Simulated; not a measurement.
Polarisability of the nobelium ion No+, [Rn] 5f14 7s1, at imaginary frequency. All-electron calculation, non-relativistic Kohn-Sham, LDA (Slater exchange, Perdew-Wang correlation), spin-polarised, spherical densities, point nucleus; open shells are filled with parallel spins first (spin-orbit coupling, left out, can overturn this in heavy ions); relativity is left out, which matters for an element this heavy. Program: a radial shooting solver on a logarithmic mesh with Libxc functionals. Response by self-consistent Sternheimer equations with the Hartree and adiabatic LDA kernel.

| w (hartree) | alpha1(iw) (bohr^3) | alpha2(iw) (bohr^5) |
|---|---|---|
| 0.00266 | 98.19 | 6212 |
| 0.0143 | 96.63 | 3441 |
| 0.0360 | 88.81 | 1384 |
| 0.0697 | 70.80 | 826.8 |
| 0.118 | 47.99 | 606.4 |
| 0.186 | 29.84 | 440.7 |
| 0.280 | 18.79 | 294.5 |
| 0.413 | 12.59 | 181.4 |
| 0.605 | 8.879 | 105.9 |
| 0.892 | 6.272 | 59.95 |
| 1.35 | 4.195 | 32.62 |
| 2.12 | 2.538 | 16.31 |
| 3.59 | 1.320 | 6.925 |
| 6.94 | 0.5230 | 2.221 |
| 17.5 | 0.1200 | 0.4099 |

Static values: alpha1 = 98.25 bohr^3 (14.56 angstrom^3; uncoupled 131.8), alpha2 = 6419 bohr^5, alpha3 = 21100 bohr^7. C6 = 916.0, C8 = 93430, triple-dipole C9 = 61730 atomic units. One-pole (London) frequency 4 C6 / (3 alpha1^2) = 0.127 hartree, against 0.311 for minus the highest occupied eigenvalue. The dipole shielding factor is 0.990, as the force sum rule N/Z = 0.990 demands.

The run behind this took 2.1 s of wall time on one thread (processor not recorded).
